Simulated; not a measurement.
The input (input.yaml):

```yaml
crystal:
  periodic: [false, false, false]
  atoms:
    - { symbol: Zr, position_ang: [0.0, 0.0, 0.0] }
    - { symbol: "N", position_ang: [0.0, 0.0, 2.56] }
    - { symbol: H, position_ang: [-0.877, -0.2713, 3.09] }
    - { symbol: H, position_ang: [0.877, 0.2713, 3.09] }
    - { symbol: F, position_ang: [1.8671, 0.0, -0.6593] }
    - { symbol: Cl, position_ang: [-1.1869, 2.0563, -0.8392] }
    - { symbol: Cl, position_ang: [-1.1869, -2.0563, -0.8392] }
    - { symbol: O, position_ang: [0.8885, 2.0662, 0.7473] }
    - { symbol: H, position_ang: [1.6795, 1.8943, 1.3513] }
    - { symbol: H, position_ang: [0.5575, 1.2964, 1.9994] }
basis:
  gaussian: { orbitals: def2-SVP }
hamiltonian:
  xc: b3lyp
  dispersion: d4
relax:
  f_tol: 0.15
  max_steps: 25
  restrain:
    - { distance: [0, 7], at: 2.07, k: 30.0 }
    - { distance: [9, 1], at: 1.06, k: 30.0 }
    - { distance: [0, 1], at: 3.41, k: 30.0 }
    - { distance: [9, 7], at: 2.21, k: 30.0 }
```

Command:

```bash
$ dft run input.yaml --threads 4 --pin off --max-ram 5120MiB --backend cpu --events-out ev --progress --plain --runs-dir out
```

Hardware: 4 threads of Arm Neoverse V1, with other jobs on the host.

Task: Roughly how long does this run take, and how much memory?

Result: 71 s, with a peak of 0.36 GiB, for 21 ionic steps.
